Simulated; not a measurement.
A set of 12 reactions (substitution), with CCSD(T)/CBS values in kJ/mol:

```
                                                                                         reaction     ΔE
                                               `NC[SiH2][SiH3]` + CH₃OH → `COCN` + `[SiH3][SiH3]`   25.6
                                                             `C/C=C/CO` + HBr → `OC/C=C/Br` + CH₄   14.9
                                                   `[SeH]C1N[SiH2]1` + H₂S → `SC1N[SiH2]1` + H₂Se   -0.9
                                        `O=C[SiH]([SiH3])S` + H₂Te → `O=C[TeH]` + `[SiH3][SiH2]S`   -9.2
                                                          `BCS[SiH2]C` + H–F → `C[SiH2]SCF` + BH₃   95.0
`C[Se][SnH]([Cl])[Cl]` + `[NH2][Al]([NH2])[OH]` → `C[O][Al]([NH2])[NH2]` + `[Cl][SnH]([Cl])[SeH]`   66.0
                                              `FCC(F)I` + `OB(O)[SiH3]` → `OB([SiH3])OCF` + `FCI`   32.2
                                       `BOCC(F)(F)F` + `OB(O)[TeH]` → `OB(O)[Te]C(F)(F)F` + `BOC`   26.4
                                  `C[C@@H]1O[C@]1(N)F` + `C=CC(O)Cl` → `C=CC(Cl)OC` + `NC1(F)CO1`   52.9
                                                            `C=CCC1CO1` + H–F → `FC1CO1` + `C=CC`   34.3
                                           `C#COCC` + `[NH2][Sn][SH]` → `C[S][Sn][NH2]` + `C#COC`   36.0
                              `CC(=O)C(C)C(C)=O` + `O[SiH](F)F` → `CC(=O)O[SiH](F)F` + `CCC(C)=O`  -19.9
```

Gas-phase electronic energies from the program, PBE0-D4/def2-TZVP geometries. CBS: MP2 limit from def2 TZ/QZ plus the TZ coupled-cluster correction, frozen cores. This one scheme is used for every species. Double bonds are as drawn, so ΔE can hold a change between cis and trans. Functionals use def2-TZVPP. Elements past krypton have def2 core potentials. For Br, I, Se, Sn, Te outer-core shells are correlated without core-valence functions, which leaves a few kJ/mol of doubt a bond. Scalar relativity is left out up to krypton. One conformer a species, not always the lowest.

**Question.** Give the mean, mean absolute and largest difference (level minus CCSD(T)/CBS, kJ/mol) for: PBE-D4, r2SCAN-D4, PBE0-D4, ωB97X-V, B2PLYP, r2SCAN, PBE0, MP2/def2-TZVPP, CCSD/def2-TZVPP, CCSD(T)/def2-TZVPP, HF/def2-QZVPP, MP2/def2-QZVPP, SCS-MP2/def2-QZVPP, CCSD/CBS(def2). (Estimate.)

**Answer.** The calculation gave: 
```csv
level,mean,mean absolute,largest
PBE-D4,-6.8,6.8,-17.5
r2SCAN-D4,-6.6,6.8,-20.0
PBE0-D4,-3.6,3.6,-12.2
ωB97X-V,-5.7,7.0,-17.2
B2PLYP,-6.5,6.8,-18.0
r2SCAN,-7.1,7.4,-22.4
PBE0,-5.1,5.8,-18.9
MP2/def2-TZVPP,1.5,2.9,5.7
CCSD/def2-TZVPP,-1.5,5.2,10.2
CCSD(T)/def2-TZVPP,-1.6,3.5,-5.8
HF/def2-QZVPP,-8.8,16.3,-30.5
MP2/def2-QZVPP,2.5,4.2,8.3
SCS-MP2/def2-QZVPP,-1.0,1.5,-3.7
CCSD/CBS(def2),0.1,1.9,4.6
```

The largest T1 diagnostic in the set is 0.016, for `O=C[TeH]` (customary mark 0.02).

CCSD(T)/CBS is a level of theory with its own doubt, and the functionals carry their triple-zeta basis error, so these figures describe this set and don't rank the functionals.

Wall times of runs on species here (2 to 18 atoms): PBE-D4/def2-TZVPP single point (47 runs), 0.2 to 12 s each on 2 to 4 threads, plus one NVIDIA H100 GPU for 4 of the runs; r2SCAN-D4/def2-TZVPP single point (47 runs), 0.45 to 12 s each on 2 to 4 threads, plus one NVIDIA H100 GPU for 4 of the runs; wB97X-V/def2-TZVPP single point (47 runs), 0.4 to 19 s each on 2 to 4 threads, plus one NVIDIA H100 GPU for 4 of the runs; MP2/def2-QZVPP single point (35 runs), 3.4 to 42 s each on 2 to 4 threads, plus one NVIDIA H100 GPU for 5 of the runs; PBE0-D4/def2-TZVP relaxation (47 runs), 0.6 s to 1.9 min each on 2 to 4 threads, plus one NVIDIA H100 GPU for 6 of the runs; PBE0-D4/def2-TZVP vibrational analysis (38 runs), 1.2 s to 4.6 min each on 2 to 4 threads, plus one NVIDIA H100 GPU for 2 of the runs. They ran on various AMD EPYC, Arm Neoverse and Intel Xeon processors (where recorded). Some hosts and some GPUs were shared with other jobs. The program was a development build.
